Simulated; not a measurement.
Computed with an electronic-structure code on PBE0-D4/def2-TZVP structures; ΔE is electronic, products minus reactants. CBS: MP2 limit from def2 TZ/QZ plus the TZ coupled-cluster correction, frozen cores. Functionals use def2-TZVPP. B3LYP here is the variant with VWN-RPA as its local correlation; programs differ in this. Each species was taken in one conformer, which may not be the lowest.

Reaction (ligand exchange at the Si–N bond): `F[SiH2]NC[SiH3]` + `C=C(S)S` → `C=C(S)S[SiH2]F` + `NC[SiH3]`

```tsv
level	ΔE (kJ/mol)	difference from CCSD(T)/CBS
PBE-D4	-0.7	-4.7
r2SCAN-D4	3.5	-0.5
PBE0-D4	0.6	-3.4
B3LYP-D4	6.2	2.2
ωB97X-V	5.1	1.1
ωB97M-V	5.7	1.7
B2PLYP	7.0	3.0
PBE	0.3	-3.7
r2SCAN	3.8	-0.2
PBE0	1.7	-2.3
B3LYP	8.0	4.0
HF/def2-TZVPP	9.8	5.8
MP2/def2-TZVPP	3.9	-0.1
SCS-MP2/def2-TZVPP	6.4	2.4
CCSD/def2-TZVPP	8.2	4.2
CCSD(T)/def2-TZVPP	6.4	2.4
HF/def2-QZVPP	10.7	6.7
MP2/def2-QZVPP	2.8	-1.2
SCS-MP2/def2-QZVPP	5.2	1.2
HF/CBS(def2)	10.9	6.9
MP2/CBS(def2)	1.5	-2.5
CCSD/CBS(def2)	5.9	1.9
CCSD(T)/CBS	4.0	0
```

Largest T1 diagnostic among the species: 0.013.

In def2-TZVPP, CCSD(T) changes the Hartree–Fock value by −3.4 kJ/mol (the triples alone add −1.8 kJ/mol) and MP2 changes it by −5.9 kJ/mol.

CCSD(T)/CBS has its own doubt, a few kJ/mol and more with outer-core shells, so smaller differences from it don't rank the levels.

Wall-clock times of runs on species here (8 to 13 atoms): PBE-D4/def2-TZVPP single point (4 runs), 1.6 to 3.8 s each on 2 to 4 threads; PBE0-D4/def2-TZVP vibrational analysis (2 runs), 81 s to 2 min each on 2 threads. They ran on various Arm Neoverse and Intel Xeon processors. The hosts were shared, so the times are rough. The program was a development build.
